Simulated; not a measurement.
Series CXY, Y = amino, computed as singlets and as triplets. Isolated molecules, 0 K electronic values unless said otherwise. One relaxed conformer stands for each flexible species; it need not be the lowest. Strings in code marks are SMILES.

Quantity: adiabatic spin-state energy, in kcal/mol. For a triplet the (2e,2o) space is a single restricted open-shell determinant.

Starting species: `N[C]S` (neutral, multiplicity 1). Species formed or compared: `N[C]S`: multiplicity 3 minus multiplicity 1 (neutral, multiplicity 3), with this geometry (Å):

```xyz
6

N     -0.9224     0.1907     0.4595
C      0.1182    -0.6729     0.2687
S      1.6068    -0.4242    -0.4844
H     -1.5082    -0.0223     1.2537
H     -1.4713     0.4290    -0.3604
H      2.1770     0.4997     0.3398
```

Question: Estimate the adiabatic spin-state energy that frozen-core SC-NEVPT2@CASSCF(2e,2o)/cc-pVTZ // PBE0-D3(BJ)/def2-TZVP returns for this input.

Answer: 42.8 kcal/mol.
